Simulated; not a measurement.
# Molecular dynamics of B9N9O

input.yaml

```yaml
accuracy: low
crystal:
  lattice:
    - [7.53, 0.0, 0.0]
    - [-3.765, 6.521171, 0.0]
    - [0.0, 0.0, 11.0]
  atoms:
    - { symbol: B, position: [-0.00228849, 0.00251853, 0.08460387] }
    - { symbol: "N", position: [0.22031397, 0.1117425, 0.08558901] }
    - { symbol: B, position: [0.00138132, 0.3306692, 0.12200008] }
    - { symbol: "N", position: [0.2227055, 0.44580114, 0.09240307] }
    - { symbol: B, position: [0.0011952, 0.67657618, 0.09149796] }
    - { symbol: "N", position: [0.22012532, 0.77876931, 0.09085136] }
    - { symbol: B, position: [0.33090601, 0.00112851, 0.08828688] }
    - { symbol: "N", position: [0.55327993, 0.11192103, 0.09088678] }
    - { symbol: B, position: [0.32953805, 0.33435638, 0.08458174] }
    - { symbol: "N", position: [0.5522445, 0.44520117, 0.08052438] }
    - { symbol: B, position: [0.33107109, 0.66555695, 0.08975546] }
    - { symbol: "N", position: [0.55346126, 0.77858727, 0.08387912] }
    - { symbol: B, position: [0.66647173, 0.000961, 0.08978982] }
    - { symbol: "N", position: [0.88624051, 0.10933314, 0.09241493] }
    - { symbol: B, position: [0.65545223, 0.33084278, 0.0915773] }
    - { symbol: "N", position: [0.88196725, 0.45009544, 0.10521646] }
    - { symbol: B, position: [0.66398916, 0.66805933, 0.08172824] }
    - { symbol: "N", position: [0.88686775, 0.77981772, 0.0805158] }
    - { symbol: O, position: [0.93322859, 0.39886301, 0.22844333] }
magnetization:
  spin_polarized: true
basis:
  ecutwfc: 420.0
kpoints:
  mp_grid: { grid: [2, 2, 1] }
hamiltonian:
  xc: pbe
  dispersion: d3bj
scf:
  occupations: { method: fermi_dirac, width: 0.05 }
  lower_state_search: "off"
md:
  timestep: 1.5
  n_steps: 160
  ensemble: nvt_langevin
  temperature: 700.0
  initial_velocities: maxwell_boltzmann
  seed: 31322
  friction: 0.05
```

Command:

```bash
$ dft run input.yaml --threads 1 --pin off --max-ram 3072MiB --backend cpu --events-out ev --progress --plain --runs-dir out
```

It starts from a relaxed structure.

Output, in part (step lines):

```
md step     0: t =     0.00 fs  T =   663.2 K  F+E_penalty+E_count = -5447.04962455 eV  E_kin = 1.628676 eV  (12 SCF iters)
[... lines left out ...]
```

The steps, from the saved trajectory:

```csv
time (fs),T (K),potential energy less start (eV)
0.0,663,0.000
7.5,319,0.916
15.0,523,0.905
22.5,489,0.721
30.0,573,0.945
37.5,547,1.265
45.0,448,1.257
52.5,640,1.370
60.0,562,1.619
67.5,942,1.441
75.0,702,1.782
82.5,635,1.588
90.0,547,1.848
97.5,691,1.546
105.0,668,1.531
112.5,766,1.535
120.0,724,1.312
127.5,526,1.487
135.0,646,1.404
142.5,862,1.660
150.0,696,2.203
157.5,781,2.251
165.0,620,2.451
172.5,636,1.613
180.0,766,1.156
187.5,527,1.625
195.0,709,1.113
202.5,571,1.530
210.0,556,1.403
217.5,477,1.419
225.0,658,1.177
232.5,590,1.538
240.0,567,1.320
```

The run went to its last step. A run of 0.24 ps of so small a system gives no equilibrium averages. Limits of this set-up: slab without dipole correction, low accuracy level.

Mean squared displacements from the first frame to the last, about the centre of mass: B 0.01 Å², N 0.01 Å², O 0.05 Å².

Last frame:

```xyz
19
Lattice="7.5300 0.0000 0.0000 -3.7650 6.5212 0.0000 0.0000 0.0000 11.0000" Properties=species:S:1:pos:R:3
B 0.232 0.082 0.982
N 1.495 0.730 0.882
B -0.989 2.252 1.258
N 0.236 2.893 1.054
B -2.355 4.404 0.872
N -1.095 5.025 0.853
B 2.699 -0.004 0.712
N 4.016 0.659 0.780
B 1.460 2.199 0.996
N 2.795 2.791 0.814
B 0.237 4.352 0.948
N 1.504 5.050 0.949
B 5.278 0.012 0.951
N 6.518 0.734 1.076
B 3.958 2.030 0.939
N 5.152 2.914 0.976
B 2.721 4.270 0.897
N 3.950 5.111 0.970
O 5.547 2.603 2.354
```

Run time: 21 min on 1 thread of Arm Neoverse V1, on a shared host, peak memory 0.81 GiB.
